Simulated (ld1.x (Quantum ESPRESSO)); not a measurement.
**PBE TM dataset for titanium, scalar-relativistic all-electron reference.**

ld1.x (Quantum ESPRESSO) 7.5 input, shortened:

```
&input
   title='Ti', zed=22., rel=1, dft='PBE', iswitch=3,
   config='[Ar] 3d2 4s1 4p0'
 /
 &inputp
   pseudotype=2, tm=.true., lloc=1,
   nlcc=.false.
 /
3
4S  1  0   1.00   0.00  2.80  2.80  0.0
3D  3  2   2.00   0.00  2.15  2.15  0.0
3P  2  1   6.00   0.00  0.30  0.30  0.0
 &test
   configts(1)='3p6 3d2 4s1 4p0'
 /
```

Question: Does the generator finish with these settings?

Answer: No. ld1.x (Quantum ESPRESSO) 7.5 stopped with "run_pseudo: Errors in PS-KS equation": the pseudo-atom solver did not find the valence states with the expected number of nodes, which is the usual sign of a ghost state. The 3p radius of 0.30 bohr lies inside the outermost node of the all-electron wave at 0.37 bohr. Before that it printed "Warning: n=2, l=1 expected 0 nodes, found 1".

Run time: the calculation behind this lasted 0.89 s of wall time on one thread (processor not recorded).
